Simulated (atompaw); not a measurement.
**Cu (Z = 29): variants of one PAW (atompaw) potential**

Base potential:

copper (Cu), PAW, made with atompaw 4.2.0.5 (LDA (PW92), scalar-relativistic). Core [Ne], reference 3s2 3p6 3d10 4s1 4p0. Waves: 3s (bound): rc 0.80 bohr; 4s (bound): rc 1.75 bohr; 3p (bound): rc 0.80 bohr; 4p (bound, empty): rc 1.75 bohr; 3d (bound): rc 1.75 bohr; 3d channel at 0.65 Ry: rc 1.75 bohr. Local part: troulliermartins scheme with l = 3 at 0.5 Ry, radius 1.40 bohr. Core correction: smooth core density matched at 1.55 bohr. Augmentation charge: gaussian compensation charge, radius 1.45 bohr; PAW radius 1.75 bohr; waves and projectors: custom polynom2 7 10 vanderbiltortho.

Cutoffs, loose and tight: the cutoffs (Ry, on a coarse ladder) from which the occupation-weighted sum of valence levels, in a spherical-Bessel basis at the reference potential, stays within 10 and 1 mRy of its value at 400 Ry. They see the waves, projectors and local potential, not the compensation charge or the core. A dash means not determined.

A true bound ghost makes a file unfit for plane-wave use even where its test errors are small: the radial tests pick states by their node count and pass the ghost by.

Cutoffs are not given where the Bessel-basis levels miss the radial ones by over 6 mRy, ghosts where they miss by over 20 mRy; a channel whose overlap is not positive is not tested.

```csv
change,outcome,"cutoff, loose","cutoff, tight",bound ghosts
base,generated,–,–,not determined
core correction smooth core density matched at 1.00 bohr,generated,–,–,not determined
"augmentation besselshape compensation charge, radius 1.45 bohr; PAW radius 1.75 bohr; waves and projectors: custom polynom2 7 10 vanderbiltortho",generated,–,–,not determined
"augmentation gaussian compensation charge, radius 1.38 bohr; PAW radius 1.75 bohr; waves and projectors: custom polynom2 7 10 vanderbiltortho",generated,–,–,not determined
functional PBE,generated,–,–,not determined
"core [Ar], valence charge 11; reference 3d9 4s0 4p0; waves now 4s (bound): rc 1.45 bohr; 4s channel at 3.35 Ry: rc 1.45 bohr; 4p (bound): rc 2.60 bohr; 4p channel at 0.2 Ry: rc 2.60 bohr; 3d (bound): rc 1.50 bohr; 3d channel at -0.7 Ry: rc 1.50 bohr; local potential troulliermartins scheme with l = 3 at 0.5 Ry, radius 1.90 bohr; core correction smooth core density matched at 1.70 bohr; augmentation gaussian compensation charge, radius 2.25 bohr; PAW radius 2.60 bohr; waves and projectors: custom polynom2 7 10 vanderbiltortho",generated,200 Ry,over 300 Ry,s
"local potential bessel scheme, radius 1.40 bohr",generated,–,–,not determined
```

(1) What comes out with this change to the base: augmentation gaussian compensation charge, radius 1.45 bohr; PAW radius 1.75 bohr; waves and projectors: custom rrkj vanderbiltortho?

(2) What comes out with this change to the base: wave 3p (bound): rc 0.80 bohr becomes 3p (bound): rc 1.68 bohr?

(3) What comes out with this change to the base: wave 4s (bound): rc 1.75 bohr becomes 4s (bound): rc 0.98 bohr?

Results:

(1) outcome: generated; cutoff, loose: 120 Ry; cutoff, tight: 230 Ry; bound ghosts: none.

(2) outcome: generated; bound ghosts: none.

(3) outcome: failed: atompaw: The overlap operator has at least one negative eigenvalue!. Cause: the overlap operator built from these waves and projectors is not positive definite.

Timing: 9 timed runs behind this (1 unconverged or failed) lasted 3.2 to 7.5 s of wall time each (median 6.5 s), on one thread (processor not recorded).
